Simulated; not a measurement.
Fm3+, configuration [Rn] 5f11. Calculated with a radial shooting solver on a logarithmic mesh with Libxc functionals: scalar-relativistic Kohn-Sham, OLYP, spin-polarised, spherical densities, finite nucleus; open shells are filled with parallel spins first (spin-orbit coupling, left out, can overturn this in heavy ions); Fermi nuclear charge, rms radius 5.89 fm (estimated from 0.836 A^(1/3) + 0.57 fm).

Radial electron density D(r) = 4 pi r^2 rho(r):

```
   r/bohr * D(r) (the largest magnitude, 201, reaches the edge; | marks zero)
 0.001752 |                 *
 0.002039 |                   *
 0.002393 |                       *
 0.002786 |                          *
 0.003269 |                             *
 0.003806 |                                *
 0.004466 |                                   *
 0.005199 |                                      *
 0.006102 |                                       *
 0.007103 |                                        *
 0.008336 |                                       *
 0.009704 |                                      *
  0.01139 |                                    *
  0.01326 |                                   *
  0.01556 |                                  *
  0.01811 |                                    *
  0.02125 |                                       *
  0.02474 |                                            *
  0.02904 |                                                  *
   0.0338 |                                                     *
  0.03967 |                                                      *
  0.04618 |                                                   *
  0.05419 |                                              *
  0.06309 |                                           *
  0.07404 |                                            *
  0.08619 |                                                 *
   0.1011 |                                                     *
   0.1177 |                                                   *
   0.1382 |                                            *
   0.1609 |                                    *
   0.1888 |                                  *
   0.2198 |                                     *
   0.2579 |                                       *
   0.3002 |                                   *
   0.3523 |                          *
   0.4102 |                 *
   0.4813 |              *
   0.5603 |             *
   0.6576 |             *
   0.7655 |          *
   0.8983 |        *
    1.046 |     *
    1.227 |    *
    1.429 |  *
    1.677 | *
    1.952 |*
    2.291 |*
    2.667 *
    3.129 *
    3.643 *
    4.275 *
    4.977 *
```

D(r) has 5 maxima, at r = 0.00716, 0.0375, 0.106, 0.256, 0.551 bohr, and minima at 0.0151, 0.0662, 0.184, 0.543 bohr, inside which lie 1.81, 10.74, 30.29, 64.54 electrons.

Run time: the calculation behind this took 0.48 s of wall time on one thread (processor not recorded).
